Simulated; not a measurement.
The gradient vanishes at this geometry of H2OSi (charge +1; trans-HSiOH+, point group Cs), reached from a start meant as [silanone]+ but with the positions of Si and O exchanged.

```xyz
4

Si    -0.6023     0.5597    -0.0060
O      0.7392    -0.2622     0.0082
H     -1.8075    -0.3113    -0.0217
H      1.6707     0.0137     0.0196
```
Charge +1, spin multiplicity 2.

Q: A frequency calculation with frozen-core MP2/def2-TZVP, unrestricted as run follows. What does it show?

A: Minimum. Vibrational wavenumbers (cm⁻¹): 556, 590, 738, 1078, 2186, 3765. The intended structure (bonds Si1–O2, Si1–H3, Si1–H4) lies 207.1 kJ/mol higher at this level. At this point <S²> of the reference = 0.76.
